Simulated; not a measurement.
Pulling on the B1–H2 bond in CH7BO (SMILES BC.O) (multiplicity 1 held, fragments rigid). Energies count from the point at 1.203 Å.
Geometry at that point (charge 0, multiplicity 1):
```xyz
10

B      0.67230    -0.24458    -0.23168
H      1.31794    -0.97935     0.46837
H      1.32603     0.52453    -0.89495
C     -0.64249    -0.83071    -0.90082
H     -1.27088    -0.07314    -1.38420
H     -1.26912    -1.39564    -0.20495
H     -0.34905    -1.52576    -1.69518
O      0.04801     0.85381     1.02715
H     -0.45284     1.56014     0.59704
H      0.80724     1.26594     1.45997
```

Restricted levels (R-, RO-) in cc, def2 and unpolarised 6-31G sets keep to the state of the molecule at rest. U- levels take the lowest unrestricted solution at each point, which mixes spins at long bonds. Active spaces are followed from a long bond inwards. Levels need not reach the same state.

Correlated levels freeze the cores.

Programs: an electronic-structure code (Gaussian basis) for Hartree–Fock, density functionals and correlated methods. Each number belongs to the level named beside it.

```
level                                energy at R = 3.849 Å (kcal/mol)
-----------------------------------  --------------------------------
R-HF/cc-pVDZ                                                   154.53
R-MP2/cc-pVDZ                                                  139.83
R-SCS-MP2/cc-pVDZ                                                 [?]
R-CCSD/cc-pVDZ                                                 114.46
R-CCSD(T)/cc-pVDZ                                               88.81
U-CCSD(T)/cc-pVDZ                                              105.87
SC-NEVPT2 on CASSCF(2,2)/cc-pVDZ                               101.69
FIC-MRCISD on CASSCF(2,2)/cc-pVDZ                              103.16
FIC-MRCISD+Q on CASSCF(2,2)/cc-pVDZ                            104.84
```

At this distance restricted coupled cluster has broken down: R-CCSD ends too high (114.46 kcal/mol) and R-CCSD(T) too low (88.81) beside the unrestricted and multireference levels (101.69 to 105.87), which is a failure of the method on a closed-shell reference and not the bond's true energy.

Question: What belongs in the gaps?

Answer: 
- R-SCS-MP2/cc-pVDZ, energy at R = 3.849 Å (kcal/mol): 136.41

Doubts at one or more of the structures used: a restricted determinant that unrestricted orbitals would lower (R-HF/cc-pVDZ, R-MP2/cc-pVDZ, R-SCS-MP2/cc-pVDZ, R-CCSD/cc-pVDZ, R-CCSD(T)/cc-pVDZ); other coupled-cluster roots lie near (R-CCSD/cc-pVDZ, R-CCSD(T)/cc-pVDZ); T1 above 0.05 (R-CCSD/cc-pVDZ, R-CCSD(T)/cc-pVDZ); a spin-contaminated determinant (U-CCSD(T)/cc-pVDZ); the program's own flag: other amplitudes (U-CCSD(T)/cc-pVDZ).

The program is an electronic-structure code.
